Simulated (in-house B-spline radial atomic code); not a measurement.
**Ionising the francium ion Fr⁷⁹⁺ with different functionals**

Computed with a B-spline radial code for spherical atoms: scalar-relativistic (spin-free X2C) Hamiltonian, Fermi nucleus of rms radius 5.6951 fm, spin-polarised at highest spin, spherical fractional occupations for the functionals. The ionisation energy is the difference of two self-consistent energies, [He] 2s2 2p4 → [He] 2s2 2p3, without Breit or QED terms; ε is the level of the shell that loses the electron (its least bound occupied spin orbital). There is no spin-orbit coupling in this Hamiltonian.

Hybrids are left out here: with spherical fractional occupations of an open shell their exact exchange keeps a self-interaction that integer-occupation calculations don't have.

| method | rung | ΔSCF (eV) | -ε(2p) (eV) |
| --- | --- | --- | --- |
| PBE | GGA | 24035.1 | 23838.0 |
| SCAN | meta-GGA | 24027.5 | 23840.1 |
| revTPSS | meta-GGA | 24029.4 | 23835.6 |
| TPSS | meta-GGA | 24034.0 | 23839.9 |
| r2SCAN | meta-GGA | 24026.0 | 23838.8 |

(1) Among the functionals, which spreads more, the ΔSCF values or the orbital energies?

(2) How do they compare with the NIST value?

Results:

(1) The ΔSCF values: ΔSCF values span about 9.1 eV and the orbital energies 4.6 eV.

(2) NIST lists 23170 eV ± 140 (tabulated theory, ground level to ground level). Errors run from +856.0 to +865.1 eV. The correlated functionals all miss on the same side by more than they spread, so the cause is common to them (spin-orbit coupling, Breit-QED terms, multiplet and fine-structure energies, or a listed next ion that isn't the cheapest removal here) and closeness doesn't rank the functionals.

Run times: 5 timed runs behind this needed 0.08 to 0.16 s of wall time each (median 0.14 s), on one thread (processor not recorded).
